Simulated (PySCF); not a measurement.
Species: C5H10P2Se.
Numbering: `[CH3:1][C:2]1=[CH:3][CH2:4][P@:5]([PH2:6])(=[Se:7])[CH2:8]1` (hydrogens: H9, H10, H11 on C1; H12 on C3; H13, H14 on C4; H15, H16 on P6; H17, H18 on C8)

Computed with PySCF at PBE0/pcSseg-1 and CAM-B3LYP/def2-SVPD, non-relativistic, on one gas-phase PBE0-D3(BJ)/def2-SVP geometry that isn't relaxed in the solvent. The solvent is an IEF-PCM continuum (van der Waals radii × 1.2). The model holds no explicit solvent molecules, cavitation or dispersion. Spin–orbit coupling is left out although an atom past zinc is present.

Gas phase at PBE0/pcSseg-1: HOMO -5.99 eV, LUMO -0.67 eV, dipole 4.02 D.

Problem. What does the continuum do to the energy, the frontier levels and the dipole at PBE0/pcSseg-1 in benzene and acetonitrile?

Solution. 
```csv
solvent,ε,E(solvent) − E(gas) (kcal/mol),polarisation term (kcal/mol),distortion of the solute (kcal/mol),HOMO (eV),LUMO (eV),dipole (D)
benzene,2.271,-3.88,-4.28,0.40,-6.12,-0.62,4.83
acetonitrile,35.69,-8.54,-10.44,1.90,-6.33,-0.60,5.79
```

Polarisation term: ½ Σ q·V over the induced surface charges. Distortion: the rise of the solute's own energy as its density leaves the gas-phase optimum. From benzene to acetonitrile the lowering changes by a factor 2.20, Onsager's factor (ε − 1)/(2ε + 1) by 2.09 and ε itself by 15.7.

Problem. Which radius a makes the point-dipole formula ΔE = −[(ε − 1)/(2ε + 1)]·μ²/a³ give the value in acetonitrile, with the gas-phase dipole?

Solution. μ = 1.582 au and |ΔE| = 0.01360 Eh give a = 2.36 Å; the farthest nucleus lies 3.57 Å from the centroid of the nuclei, so such a sphere wouldn't even hold the nuclei. The formula assumes a rigid point dipole at the centre of a sphere.

Problem. Which Hirshfeld charges (PBE0/pcSseg-1) respond most in acetonitrile (means over atoms taken as equivalent)?

Solution. 
```csv
atoms,environment,gas (e),solvent (e),change
Se7,selenium bonded to P,-0.316,-0.411,-0.095
P6,three-coordinate phosphorus,+0.041,+0.054,+0.013
P5,"phosphorus bonded to 2 C, P and Se",+0.270,+0.282,+0.012
H17,methylene hydrogen,+0.049,+0.060,+0.011
H13,methylene hydrogen,+0.050,+0.060,+0.010
H15/H16,P–H hydrogen,-0.002,+0.005,+0.007
H12,vinylic hydrogen,+0.050,+0.057,+0.007
C8,sp3 carbon bound to phosphorus,-0.112,-0.106,+0.006
```

Problem. Which Mayer bond orders change most in acetonitrile?

Solution. 
```json
{"bond": "P5–Se7", "length (Å)": "2.091", "gas": "1.549", "solvent": "1.423", "change": "-0.126"}
{"bond": "P5–P6", "length (Å)": "2.229", "gas": "0.926", "solvent": "0.949", "change": "+0.023"}
{"bond": "P5–C8", "length (Å)": "1.850", "gas": "0.869", "solvent": "0.889", "change": "+0.020"}
{"bond": "C4–P5", "length (Å)": "1.852", "gas": "0.873", "solvent": "0.892", "change": "+0.019"}
{"bond": "C8–H17", "length (Å)": "1.102", "gas": "0.932", "solvent": "0.924", "change": "-0.008"}
{"bond": "C4–H13", "length (Å)": "1.101", "gas": "0.928", "solvent": "0.921", "change": "-0.007"}
{"bond": "C2–C3", "length (Å)": "1.344", "gas": "1.835", "solvent": "1.829", "change": "-0.006"}
{"bond": "C8–H18", "length (Å)": "1.104", "gas": "0.914", "solvent": "0.910", "change": "-0.004"}
```

Gas phase at CAM-B3LYP/def2-SVPD: HOMO -7.16 eV, LUMO 0.28 eV, dipole 4.60 D.

Problem. What does the continuum do to the energy, the frontier levels and the dipole at CAM-B3LYP/def2-SVPD in acetonitrile?

Solution. 
```
     solvent      ε  E(solvent) − E(gas) (kcal/mol)  polarisation term (kcal/mol)  distortion of the solute (kcal/mol)  HOMO (eV)  LUMO (eV)  dipole (D)
acetonitrile  35.69                           -8.98                        -11.25                                 2.27      -7.51       0.34        6.62
```

Problem. How does the static polarisability (CAM-B3LYP/def2-SVPD, frozen core, with the continuum's full static response) change?

Solution. 
```tsv
medium	isotropic (au)	principal values (au)	⟨r²⟩ of the electrons (bohr²)
gas	141.4	124.0, 134.4, 165.7	2157.6
acetonitrile	212.3	194.9, 201.3, 240.6	2158.4
```

The isotropic value in acetonitrile is 1.50 times the gas-phase one; no cavity-field correction is applied. ⟨r²⟩ is taken about the centre of nuclear charge.

Wall time of the runs with 18 atoms in the input: PBE0/pcSseg-1 NMR shielding (3 runs), 82 to 87 s each; TDDFT CAM-B3LYP/def2-SVPD (2 runs), 2.4 to 7.7 min each. They ran on one thread of Arm Neoverse N1. Each time covers all that its run computed. The hosts were shared, so the times are rough.
